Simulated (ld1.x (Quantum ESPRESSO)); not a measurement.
## PBEsol PAW dataset for iodine (I), scalar-relativistic all-electron reference.

- Element: I (Z = 53)
- Generator: ld1.x (Quantum ESPRESSO) 7.5
- Type: PAW
- Functional: PBEsol
- Relativity: scalar-relativistic
- Frozen core: [Kr]
- Valence charge: 17
- Reference configuration: 4d10 5s1 5p6
- Partial waves: 5s (bound): rcut 1.20, rcutus 1.65 bohr; 5s channel at -0.75 Ry: rcut 1.20, rcutus 1.65 bohr; 5p (bound): rcut 1.15, rcutus 1.60 bohr; 5p channel at 0.7 Ry: rcut 1.15, rcutus 1.60 bohr; 4d (bound): rcut 1.20, rcutus 1.50 bohr; 4d channel at -1.35 Ry: rcut 1.20, rcutus 1.50 bohr
- Local potential: all-electron potential smoothed inside 1.55 bohr (lloc = -1)
- Core correction: a·sin(br)/r model core inside 1.25 bohr
- Augmentation charge: PSQ, inside the norm-conserving radii

All-electron outer shells of the reference configuration (PBEsol, scalar-relativistic, ld1.x):

```tsv
shell	level (eV)	outermost node (bohr)	outermost maximum (bohr)
4s	-181.70	0.37	0.68
4p	-128.74	0.37	0.72
4d	-51.52	0.35	0.78
5s	-18.17	0.88	1.70
5p	-7.63	0.96	2.00
```

Question: Does this generation succeed?

Answer: No. ld1.x (Quantum ESPRESSO) 7.5 stopped with "new_paw_hamiltonian: negative rho": the pseudo-density turned negative during the self-consistent test, most likely because a state had been found with a wrong node count and its wave set to zero before. Before that it printed "Warning: n=2, l=1 expected 0 nodes, found 1".

Cost: the run behind this lasted 0.97 s of wall time on one thread (processor not recorded).
